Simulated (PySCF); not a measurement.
PySCF input (BP86/def2-TZVPD):

```python
from pyscf import gto, scf, dft

mol = gto.M(
    atom='''
    B     0.00058351    0.00644467   -1.33555701
    H     1.16742881    0.01008716   -1.64248630
    H    -0.58450947    1.01723849   -1.63839176
    H    -0.58076584   -1.00354088   -1.64814131
    C    -0.00008043   -0.00088834    0.18409470
    O    -0.00057356   -0.00633476    1.31277952
    ''',
    basis='def2-tzvpd',
    charge=0,
    spin=0,
    verbose=4,
)

mf = dft.RKS(mol, xc='bp86').density_fit(auxbasis='def2-universal-jkfit')
mf.grids.level = 3
mf.conv_tol = 1e-9
mf.max_cycle = 100
mf.max_memory = 1500
mf.kernel()
if not mf.converged:
    mf = mf.newton()
    mf.kernel(mf.make_rdm1())
mf.analyze()
```

Output:

```
PySCF version 2.14.0

[INPUT] verbose = 4
[INPUT] num. atoms = 6
[INPUT] num. electrons = 22
[INPUT] charge = 0
[INPUT] spin (= nelec alpha-beta = 2S) = 0
[INPUT] symmetry False subgroup None
[INPUT] Mole.unit = angstrom
[INPUT] Symbol           X                Y                Z      unit          X                Y                Z       unit  Magmom
[INPUT]  1 B      0.000583510000   0.006444670000  -1.335557010000 AA    0.001102674091   0.012178661263  -2.523836972643 Bohr   0.0
[INPUT]  2 H      1.167428810000   0.010087160000  -1.642486300000 AA    2.206120720827   0.019061969775  -3.103849270350 Bohr   0.0
[INPUT]  3 H     -0.584509470000   1.017238490000  -1.638391760000 AA   -1.104562815515   1.922302149466  -3.096111711144 Bohr   0.0
[INPUT]  4 H     -0.580765840000  -1.003540880000  -1.648141310000 AA   -1.097488380103  -1.896417418005  -3.114535690482 Bohr   0.0
[INPUT]  5 C     -0.000080430000  -0.000888340000   0.184094700000 AA   -0.000151990672  -0.001678719305   0.347888563984 Bohr   0.0
[INPUT]  6 O     -0.000573560000  -0.006334760000   1.312779520000 AA   -0.001083871316  -0.011970961465   2.480793754738 Bohr   0.0

nuclear repulsion = 56.6981987656712
number of shells = 55
number of NR pGTOs = 192
number of NR cGTOs = 141
basis = def2-tzvpd
ecp = {}

******** <class 'pyscf.df.df_jk.DFRKS'> ********
method = DFRKS
initial guess = minao
damping factor = 0
level_shift factor = 0
DIIS = <class 'pyscf.scf.diis.CDIIS'>
diis_start_cycle = 1
diis_space = 8
diis_damp = 0
SCF conv_tol = 1e-09
SCF conv_tol_grad = None
SCF max_cycles = 100
direct_scf = False
XC library pyscf.dft.libxc version 7.1.2
    S. Lehtola, C. Steigemann, M. J. T. Oliveira, and M. A. L. Marques,  SoftwareX 7, 1–5 (2018)
XC functionals = bp86
    A. D. Becke,  Phys. Rev. A 38, 3098 (1988)
    J. P. Perdew,  Phys. Rev. B 33, 8822 (1986)
    J. P. Perdew,  Phys. Rev. B 34, 7406–7406 (1986)
radial grids:
    Treutler-Ahlrichs [JCP 102, 346 (1995); DOI:10.1063/1.469408] (M4) radial grids

becke partition: Becke, JCP 88, 2547 (1988); DOI:10.1063/1.454033
pruning grids: <function nwchem_prune>
grids dens level: 3
symmetrized grids: False
atomic radii adjust function: <function treutler_atomic_radii_adjust>
small_rho_cutoff = 0
Set gradient conv threshold to 3.16228e-05
Initial guess from minao.
tot grids = 71672
init E= -140.207173425346
  HOMO = -0.386162586944681  LUMO = -0.106481412669504  gap/eV = 7.61051
cycle= 1 E= -139.920427774017  delta_E= 0.287  |g|= 0.682  |ddm|= 1.94
  HOMO = -0.243745934177566  LUMO = -0.08799373318993  gap/eV = 4.23823
cycle= 2 E= -139.523969025581  delta_E= 0.396  |g|= 1.61  |ddm|= 1.11
[...]
cycle= 10 E= -140.025088832741  delta_E= -2.1e-12  |g|= 7.98e-07  |ddm|= 3.69e-06
  HOMO = -0.307987857665053  LUMO = -0.0940160967103541  gap/eV = 5.82247
Extra cycle  E= -140.02508883274  delta_E= 5.68e-13  |g|= 2.02e-06  |ddm|= 1.75e-06
converged SCF energy = -140.02508883274
**** SCF Summaries ****
Total Energy =                        -140.025088832740437
Nuclear Repulsion Energy =              56.698198765671236
One-electron Energy =                 -300.637105318979252
Two-electron Energy =                  103.913817720567579
Two-electron Coulomb Energy =          123.023096829209081
DFT Exchange-Correlation Energy =      -19.109279108641498
HOMO-LUMO gap [eV] =                     5.822468184717470
**** MO energy ****
MO #1   energy= -18.8950971118374  occ= 2
MO #2   energy= -10.0537173549893  occ= 2
MO #3   energy= -6.48059767462453  occ= 2
MO #4   energy= -1.10359947070949  occ= 2
MO #5   energy= -0.59722104890627  occ= 2
MO #6   energy= -0.508655852640931 occ= 2
MO #7   energy= -0.465063870483535 occ= 2
MO #8   energy= -0.465063863288645 occ= 2
MO #9   energy= -0.361682565772636 occ= 2
MO #10  energy= -0.307988046463117 occ= 2
MO #11  energy= -0.307987857665053 occ= 2
MO #12  energy= -0.0940160967103541 occ= 0
MO #13  energy= -0.0940156537292519 occ= 0
MO #14  energy= -0.00874960014826343 occ= 0
MO #15  energy= 0.0278603185233415 occ= 0
MO #16  energy= 0.0531813519940598 occ= 0
MO #17  energy= 0.0531821638139304 occ= 0
MO #18  energy= 0.0597846060366559 occ= 0
MO #19  energy= 0.0772514468777777 occ= 0
MO #20  energy= 0.0772654997542166 occ= 0
MO #21  energy= 0.0974453474817238 occ= 0
MO #22  energy= 0.0974481704318128 occ= 0
MO #23  energy= 0.0998531436354961 occ= 0
MO #24  energy= 0.13460958915709   occ= 0
MO #25  energy= 0.157844016513969  occ= 0
MO #26  energy= 0.157846988953328  occ= 0
MO #27  energy= 0.183925346917504  occ= 0
MO #28  energy= 0.196002421681475  occ= 0
MO #29  energy= 0.216105684873338  occ= 0
MO #30  energy= 0.216110065801357  occ= 0
MO #31  energy= 0.22444990129027   occ= 0
MO #32  energy= 0.224456460272391  occ= 0
MO #33  energy= 0.229514776212695  occ= 0
MO #34  energy= 0.266653072952127  occ= 0
MO #35  energy= 0.271805765093894  occ= 0
MO #36  energy= 0.287931133416117  occ= 0
MO #37  energy= 0.287933897452868  occ= 0
MO #38  energy= 0.317871454524571  occ= 0
MO #39  energy= 0.317873034059619  occ= 0
MO #40  energy= 0.340021321685722  occ= 0
MO #41  energy= 0.340033871760625  occ= 0
MO #42  energy= 0.350473633349757  occ= 0
MO #43  energy= 0.377096659354166  occ= 0
MO #44  energy= 0.395741689928932  occ= 0
MO #45  energy= 0.395744675961927  occ= 0
MO #46  energy= 0.406189161255973  occ= 0
MO #47  energy= 0.43633385108946   occ= 0
MO #48  energy= 0.436340050657773  occ= 0
MO #49  energy= 0.487766056326467  occ= 0
MO #50  energy= 0.499322080820886  occ= 0
MO #51  energy= 0.508194205680344  occ= 0
MO #52  energy= 0.50819541734601   occ= 0
MO #53  energy= 0.547603896556808  occ= 0
MO #54  energy= 0.54760618457482   occ= 0
MO #55  energy= 0.587599187971831  occ= 0
MO #56  energy= 0.592588512336211  occ= 0
MO #57  energy= 0.592589114873875  occ= 0
MO #58  energy= 0.616494188169231  occ= 0
MO #59  energy= 0.706415994907567  occ= 0
MO #60  energy= 0.706416392069972  occ= 0
MO #61  energy= 0.733268779807823  occ= 0
MO #62  energy= 0.733273611916588  occ= 0
MO #63  energy= 0.740207386091835  occ= 0
MO #64  energy= 0.776309280549793  occ= 0
MO #65  energy= 0.841759814290526  occ= 0
MO #66  energy= 0.841762176631019  occ= 0
MO #67  energy= 0.870178478334399  occ= 0
MO #68  energy= 0.921068990084546  occ= 0
MO #69  energy= 0.921076206474257  occ= 0
MO #70  energy= 1.0618860821109    occ= 0
MO #71  energy= 1.10319694121544   occ= 0
MO #72  energy= 1.10319996641426   occ= 0
MO #73  energy= 1.14888589267054   occ= 0
MO #74  energy= 1.17844696841625   occ= 0
MO #75  energy= 1.23865217023405   occ= 0
MO #76  energy= 1.23866038992878   occ= 0
MO #77  energy= 1.37894818430293   occ= 0
MO #78  energy= 1.53602018825496   occ= 0
MO #79  energy= 1.536021320759     occ= 0
MO #80  energy= 1.58373473453703   occ= 0
MO #81  energy= 1.66312712276996   occ= 0
MO #82  energy= 1.66312846190207   occ= 0
MO #83  energy= 1.6912294631359    occ= 0
MO #84  energy= 1.70164120521924   occ= 0
MO #85  energy= 1.70164149476753   occ= 0
MO #86  energy= 1.81129274904747   occ= 0
MO #87  energy= 1.81129483194665   occ= 0
MO #88  energy= 1.88045133378185   occ= 0
MO #89  energy= 1.89665599200746   occ= 0
MO #90  energy= 1.89665968727718   occ= 0
MO #91  energy= 1.92779468023365   occ= 0
MO #92  energy= 2.03222115198395   occ= 0
MO #93  energy= 2.03222136113648   occ= 0
MO #94  energy= 2.16356023477612   occ= 0
MO #95  energy= 2.17116125834234   occ= 0
MO #96  energy= 2.17116486422483   occ= 0
MO #97  energy= 2.29214138823213   occ= 0
MO #98  energy= 2.34644879832159   occ= 0
MO #99  energy= 2.34645251141914   occ= 0
MO #100 energy= 2.3894285653885    occ= 0
MO #101 energy= 2.42018685291554   occ= 0
MO #102 energy= 2.42019039987732   occ= 0
MO #103 energy= 2.51543671335867   occ= 0
MO #104 energy= 2.53712024734357   occ= 0
MO #105 energy= 2.77564820675751   occ= 0
MO #106 energy= 2.81559222867276   occ= 0
MO #107 energy= 2.85922219290789   occ= 0
[...]
```
